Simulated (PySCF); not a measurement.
C2H6BFN2. Atoms are numbered in the order given.

```xyz
12

C      1.8918     0.6211    -0.0474
C      0.7901    -0.1292     0.1361
F      0.9573    -1.3863     0.6551
B     -0.7297     0.2244    -0.1666
N     -1.6763    -0.7912     0.1234
N     -1.0788     1.4953    -0.6978
H      1.8087     1.6355    -0.4623
H      2.8942     0.2453     0.2088
H     -1.3665    -1.6839     0.5034
H     -2.6817    -0.7155    -0.0150
H     -2.0343     1.7747    -0.9113
H     -0.3930     2.2190    -0.8976
```
Charge 0, spin multiplicity 1.

Coordinates come from a PBE-D3(BJ)/def2-SVP optimisation. The geometry has at least one imaginary mode, so it is a saddle point at that level. The structure was generated by enumeration, and PubChem lists no compound with its InChIKey, so it may never have been made. Other conformers were not sampled.

Level of theory: PySCF with PBE0/def2-TZVP.

ESP charges are fitted to the potential on shells at 1.4 to 2.0 van der Waals radii. Atomic charges (e):

| atom | Mulliken | meta-Löwdin | ESP fit | IAO |
|---|---|---|---|---|
| C1 | -0.30 | -0.30 | -0.63 | -0.36 |
| C2 | 0.15 | 0.20 | 0.18 | 0.18 |
| F3 | -0.22 | -0.29 | -0.19 | -0.29 |
| B4 | 0.26 | 0.16 | 0.72 | 0.27 |
| N5 | -0.55 | -0.49 | -1.12 | -0.60 |
| N6 | -0.55 | -0.50 | -1.17 | -0.60 |
| H7 | 0.12 | 0.13 | 0.22 | 0.15 |
| H8 | 0.14 | 0.13 | 0.25 | 0.16 |
| H9 | 0.26 | 0.25 | 0.41 | 0.28 |
| H10 | 0.23 | 0.23 | 0.45 | 0.27 |
| H11 | 0.23 | 0.24 | 0.46 | 0.27 |
| H12 | 0.24 | 0.24 | 0.42 | 0.27 |

Question: Give the Mayer and Wiberg (Löwdin basis) orders of the bonds. (Estimate from the structure and the level; the computed values follow.)

Answer: 
```json
[
 {"bond": "C1–C2", "Mayer": "1.86", "Wiberg": "2.06"},
 {"bond": "C2–F3", "Mayer": "0.97", "Wiberg": "1.61"},
 {"bond": "C2–B4", "Mayer": "1.01", "Wiberg": "1.07"},
 {"bond": "B4–N5", "Mayer": "1.29", "Wiberg": "1.77"},
 {"bond": "B4–N6", "Mayer": "1.26", "Wiberg": "1.75"},
 {"bond": "C1–H7", "Mayer": "0.95", "Wiberg": "0.88"},
 {"bond": "C1–H8", "Mayer": "0.94", "Wiberg": "0.88"},
 {"bond": "N5–H9", "Mayer": "0.90", "Wiberg": "0.89"},
 {"bond": "N5–H10", "Mayer": "0.92", "Wiberg": "0.91"},
 {"bond": "N6–H11", "Mayer": "0.91", "Wiberg": "0.90"},
 {"bond": "N6–H12", "Mayer": "0.92", "Wiberg": "0.90"}
]
```
